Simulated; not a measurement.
Calculated with an electronic-structure code (gas phase, PBE0-D4/def2-TZVP geometries, no zero-point term in ΔE). CCSD(T)/CBS adds triple-zeta CCSD(T) − MP2 to the extrapolated MP2 energy (def2 sets, frozen cores). This one scheme is used for every species. Functionals use def2-TZVPP. For Ga outer-core shells are correlated without core-valence functions, which leaves a few kJ/mol of doubt a bond. Scalar relativity is left out up to krypton. Each species was taken in one conformer, which may not be the lowest.

`[OH][GaH][CH]=S` + `OC=S` → `S=COC=S` + `[OH][GaH2]`  (substitution at a C–Ga bond)

CCSD(T)/CBS gives +40.2 kJ/mol.

(1) Another level gave +20.3 kJ/mol. Which?
A. r2SCAN0/def2-TZVPP
B. BLYP/def2-TZVPP
C. HF/def2-TZVPP
D. LDA (SPW92)/def2-TZVPP

Largest T1 diagnostic among the species: 0.018.

## Answers

(1) B. BLYP 20.3, r2SCAN0 25.3, LDA (SPW92) 8.3, HF/def2-TZVPP 35.7 kJ/mol.

Leaving LDA and LC-ωPBE aside and taking each functional with its dispersion term where it has one, the values, not all of them listed here, spread over 18.4 kJ/mol, from B97M-V to BHLYP-D4. LDA lies −11.4 kJ/mol from PBE without D4. From BLYP to BHLYP (50 % exact exchange), in def2-TZVPP and without D4, ΔE moves by +8.3 kJ/mol. At CCSD(T), def2-SVP lies −18.8 kJ/mol from the extrapolated value and def2-TZVPP −5.6 kJ/mol.

CCSD(T)/CBS has its own doubt, a few kJ/mol and more with outer-core shells, so smaller differences from it don't rank the levels.

Wall times of runs on species here (5 to 7 atoms): LC-wPBE/def2-TZVPP single point (4 runs), 1.6 to 3.3 s each; CCSD(T)/def2-SVP single point (4 runs), 0.8 to 5.5 s each; PBE0-D4/def2-TZVP relaxation (4 runs), 12 to 59 s each; PBE0-D4/def2-TZVP vibrational analysis (4 runs), 22 s to 2.4 min each. They ran on 2 threads of various AMD EPYC and Intel Xeon processors (where recorded). Some hosts were shared, and the program was a development build.
